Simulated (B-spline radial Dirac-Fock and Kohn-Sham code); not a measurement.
**L3 emission of Es⁴⁺**

System: Es⁴⁺, [Rn] 5f9.

Model: one-electron (LDA, Dirac) transition rates at Dirac-Fock energies. Program: a radial finite-basis atomic code.

```
 line  multipole  energy (eV)  width (meV)  share (%)
   Lℓ         E1      13393.6          253       5.02
L3-M2         E2      13815.5         3.37     0.0668
L3-M3         E2      15112.8         3.10     0.0616
  Lα2         E1      15763.2          379       7.53
  Lα1         E1      16011.5         3330       66.0
  Lβ6         E1      18493.6         65.6       1.30
 Lβ15         E1      19349.2         78.2       1.55
  Lβ2         E1      19412.4          724       14.4
L3-N6         E2      19818.2         1.33     0.0265
L3-N7         E2      19835.1         7.29      0.145
  Lβ7         E1      19944.0         17.9      0.356
L3-O4         E1      20237.2         16.6      0.330
  Lβ5         E1      20250.8          154       3.06
L3-P1         E1      20326.9         3.87     0.0767
```

The listed lines hold 99.9 % of the radiative rate. The radiative width is 5.04 eV in the length form and 5.12 eV in the velocity form; the two differ because the transition energies are not eigenvalue differences of the potential that gave the orbitals.

Values without a named source are computed, but for edge energies of neutral atoms, which are taken from tables.
